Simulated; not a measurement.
Values are calculated unless marked as measured or tabulated.
The silver ion Ag4+, configuration [Ar] 3d10 4s1 4p6 4d7 5p1 (not the ground configuration). Level of theory: scalar-relativistic Kohn-Sham, BLYP, spin-polarised, spherical densities, point nucleus; open shells are filled with parallel spins first (spin-orbit coupling, left out, can overturn this in heavy ions) (a radial shooting solver on a logarithmic mesh with Libxc functionals).

Local quantities along the radius. ELF = 1/(1 + alpha^2) is the electron localisation function; alpha = (tau - tau_W)/tau_unif compares the Pauli kinetic energy density with that of the uniform gas (summed over spins); s = |grad rho|/(2 (3 pi^2)^(1/3) rho^(4/3)) is the reduced gradient. tau is taken from the large components.

| r (bohr) | ELF | alpha | s |
|---|---|---|---|
| 0.001071 | 0.999 | 0.02277 | 0.7299 |
| 0.001237 | 0.999 | 0.02266 | 0.6839 |
| 0.001417 | 0.999 | 0.02269 | 0.6466 |
| 0.001637 | 0.999 | 0.02285 | 0.6130 |
| 0.001875 | 0.999 | 0.02316 | 0.5862 |
| 0.002165 | 0.999 | 0.02367 | 0.5625 |
| 0.002481 | 0.999 | 0.02435 | 0.5441 |
| 0.002865 | 0.999 | 0.02532 | 0.5284 |
| 0.003309 | 0.999 | 0.02660 | 0.5164 |
| 0.003791 | 0.999 | 0.02815 | 0.5082 |
| 0.004378 | 0.999 | 0.03027 | 0.5027 |
| 0.005016 | 0.999 | 0.03282 | 0.5005 |
| 0.005793 | 0.999 | 0.03631 | 0.5012 |
| 0.006637 | 0.998 | 0.04059 | 0.5050 |
| 0.007665 | 0.998 | 0.04655 | 0.5122 |
| 0.008852 | 0.997 | 0.05459 | 0.5231 |
| 0.01014 | 0.996 | 0.06490 | 0.5369 |
| 0.01171 | 0.994 | 0.08009 | 0.5557 |
| 0.01342 | 0.990 | 0.1005 | 0.5775 |
| 0.0155 | 0.983 | 0.1321 | 0.6052 |
| 0.01775 | 0.970 | 0.1766 | 0.6352 |
| 0.0205 | 0.942 | 0.2489 | 0.6697 |
| 0.02368 | 0.884 | 0.3621 | 0.7034 |
| 0.02713 | 0.783 | 0.5257 | 0.7272 |
| 0.03133 | 0.624 | 0.7770 | 0.7305 |
| 0.0359 | 0.463 | 1.077 | 0.6963 |
| 0.04146 | 0.348 | 1.370 | 0.6080 |
| 0.0475 | 0.314 | 1.477 | 0.4879 |
| 0.05485 | 0.360 | 1.334 | 0.3666 |
| 0.06335 | 0.477 | 1.047 | 0.2966 |
| 0.07258 | 0.611 | 0.7982 | 0.2879 |
| 0.08382 | 0.716 | 0.6294 | 0.3245 |
| 0.09603 | 0.758 | 0.5645 | 0.3849 |
| 0.1109 | 0.737 | 0.5974 | 0.4602 |
| 0.1271 | 0.640 | 0.7499 | 0.5228 |
| 0.1467 | 0.466 | 1.071 | 0.5410 |
| 0.1695 | 0.328 | 1.433 | 0.4620 |
| 0.1942 | 0.317 | 1.466 | 0.3221 |
| 0.2242 | 0.440 | 1.127 | 0.2235 |
| 0.2569 | 0.612 | 0.7969 | 0.2292 |
| 0.2967 | 0.734 | 0.6013 | 0.3083 |
| 0.3399 | 0.771 | 0.5452 | 0.4223 |
| 0.3925 | 0.724 | 0.6178 | 0.5718 |
| 0.4533 | 0.538 | 0.9276 | 0.7227 |
| 0.5194 | 0.282 | 1.597 | 0.7565 |
| 0.5998 | 0.186 | 2.093 | 0.5265 |
| 0.6872 | 0.311 | 1.490 | 0.2830 |
| 0.7936 | 0.585 | 0.8422 | 0.2617 |
| 0.9093 | 0.721 | 0.6225 | 0.3690 |
| 1.05 | 0.729 | 0.6090 | 0.5273 |
| 1.213 | 0.649 | 0.7354 | 0.7151 |
| 1.389 | 0.499 | 1.002 | 0.9218 |
| 1.605 | 0.308 | 1.498 | 1.158 |
| 1.838 | 0.184 | 2.108 | 1.353 |
| 2.123 | 0.140 | 2.481 | 1.496 |
| 2.432 | 0.157 | 2.320 | 1.663 |
| 2.809 | 0.196 | 2.027 | 2.077 |
| 3.244 | 0.191 | 2.056 | 2.944 |
| 3.717 | 0.125 | 2.644 | 4.477 |
| 4.293 | 0.047 | 4.520 | 7.595 |
| 4.918 | 0.011 | 9.602 | 13.65 |
| 5.68 | 0.001 | 27.71 | 28.22 |
| 6.507 | 0.000 | 98.02 | 62.98 |

On this mesh the ELF has minima near r = 0.047, 0.19, 0.60, 2.1 bohr, which separate the shells, and maxima near 0.096 (0.76), 0.34 (0.77), 1.1 (0.73), 2.8 (0.20).

The calculation behind this took 0.2 s (wall time) on one thread (processor not recorded).
